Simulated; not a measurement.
Harmonic frequencies (cm⁻¹) at PBE0-D4/def2-TZVP from the program: 128, 158, 227, 325, 739, 842, 1009, 1103, 1186, 1192, 1389, 1488, 1492, 1506, 2635, 3050, 3135, 3143.

Each molecule was computed in one conformer, which needn't be the lowest.

Problem. Which molecule is it?
A. `OCBBr`
B. `CB(O)Br`
C. `BSC`
D. `COBBr`

Solution. D.

Wall times of runs on species here: PBE0-D4/def2-TZVP vibrational analysis (4 runs), 47 s to 2.4 min each. They ran on 2 threads of Arm Neoverse V1 (where recorded). Some shared hosts; development build.
